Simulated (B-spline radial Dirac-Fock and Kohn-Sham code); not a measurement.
# Run log: Cm⁶⁺

ΔSCF core binding energies without Breit or QED terms, calculated with a radial finite-basis atomic code. Keys: rel is the Hamiltonian (dirac, or spin-free x2c and nr, where L3 and M5 stand for the whole 2p and 3d shells), method is hf or an exchange,correlation pair (spin-unpolarised, also for the hole states), nuc the nuclear model, radius_factor scales its radius, rmax is the box in bohr, h the logarithmic mesh step, order the B-spline order, points the quadrature points per cell, c_factor scales the speed of light, and damp, ndamp, maxit and tol steer the iteration. The run stops when the commutator error falls below 10·tol·max(1, Z/10), or the numerical noise floor, and the energy has settled to about 1e-8 Ha; the virial ratio is −V/T.

Input (task.json):

```json
{"items": [{"Z": 96, "q": 6, "cfg": [[1, 0, 2], [2, 0, 2], [2, 1, 6], [3, 0, 2], [3, 1, 6], [3, 2, 10], [4, 0, 2], [4, 1, 6], [4, 2, 10], [4, 3, 14], [5, 0, 2], [5, 1, 6], [5, 2, 10], [5, 3, 4], [6, 0, 2], [6, 1, 6]], "A": 247, "rrms": 5.8153, "do": "settings", "holes": ["K", "L3", "M5"],
  "settings": [{"rel": "dirac", "method": "hf", "nuc": "fermi", "radius_factor": 1.0, "rmax": 45.0, "h": 1.3, "order": 8, "points": 10, "c_factor": 1.0, "maxit": 71, "damp": 0.5, "ndamp": 3, "tol": 1e-08}]}]}
```

Command: `python xray2_run.py task.json out`

Ground-state iterations:

```
iter   energy (Ha)        error
   1   -28025.95459954  1.37e+01
   2   -28235.72396111  5.22e+00
   3   -28244.74173775  1.92e+00
   4   -28246.01888710  7.21e-01
   5   -28246.23964349  1.73e-01
   6   -28246.25048511  5.62e-03
   7   -28246.25049769  3.48e-05
   8   -28246.25049769  3.44e-06
   9   -28246.25049769  2.68e-07
```

The ground state converged in 9 iterations, with total energy -28246.25050 Ha, virial ratio 1.98254 and highest orbital energy -76.57 eV. ΔSCF binding energies: K (1s) 125709.0 eV, L3 (2p3/2) 20249.2 eV, M5 (3d5/2) 4842.6 eV.

Q: One setting is unsound. Which, and why?

A: h is too large to resolve the orbitals. With the default settings (Dirac Hartree-Fock): The ground state converged in 10 iterations, with total energy -31317.51326 Ha, virial ratio 1.79870 and highest orbital energy -88.26 eV. ΔSCF binding energies: K (1s) 129178.2 eV, L3 (2p3/2) 19131.1 eV, M5 (3d5/2) 4113.8 eV.
